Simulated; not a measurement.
Reactions of CH6Cl2OSi2 (`CO[Si]([SiH3])(Cl)Cl`).

Program: an electronic-structure code. Geometries: PBE0-D4/def2-TZVP. ΔE: electronic, gas phase. CCSD(T)/CBS is the MP2 limit (def2-TZVPP, def2-QZVPP) plus CCSD(T) − MP2 in def2-TZVPP, frozen cores. Functionals use def2-TZVPP. def2 core potentials past Kr. For Br, In, Sn outer-core shells are correlated without core-valence functions, which leaves a few kJ/mol of doubt a bond. Scalar relativity is left out up to krypton. One conformer a species, not always the lowest.

| reaction | B2PLYP (kcal/mol) | MP2/CBS(def2) (kcal/mol) | HF/CBS(def2) (kcal/mol) | PBE0-D4 (kcal/mol) | CCSD(T)/CBS(def2) (kcal/mol) |
| --- | --- | --- | --- | --- | --- |
| `CO[Si]([SiH3])(Cl)Cl` + `[OH][Sn][OH]` → `[OH][Sn][O][SiH3]` + `CO[SiH](Cl)Cl` | -26.5 | -26.9 | -32.9 | -21.2 | -25.4 |
| `CO[Si]([SiH3])(Cl)Cl` + `OB(O)Br` → `CO[SiH](Cl)Cl` + `OB(Br)O[SiH3]` | -22.7 | -23.5 | -28.4 | -17.3 | -21.9 |
| `CO[Si]([SiH3])(Cl)Cl` + `C=C(O)F` → `C=C(O)[SiH3]` + `CO[Si](F)(Cl)Cl` | -43.9 | -47.6 | -46.3 | -38.2 | -45.2 |
| `CO[Si]([SiH3])(Cl)Cl` + `CC[SiH](O)F` → `CC[SiH](F)[SiH3]` + `CO[Si](O)(Cl)Cl` | 3.3 | 3.7 | 2.5 | 2.8 | 3.2 |
| `CO[Si]([SiH3])(Cl)Cl` + `C[O][In]([OH])[OH]` → `C[O][In]([OH])[O][SiH3]` + `CO[SiH](Cl)Cl` | -25.1 | -25.8 | -32.1 | -20.0 | -24.6 |

Largest T1 diagnostic: 0.018, for `[OH][Sn][OH]`.

Wall-clock times of runs on species here: PBE0-D4/def2-TZVP vibrational analysis (10 runs), 32 s to 4.4 min each. They ran on 2 to 4 threads of various AMD EPYC, Arm Neoverse and Intel Xeon processors (where recorded), plus one NVIDIA H100 GPU for one of the runs. Some shared hosts and GPUs; development build.
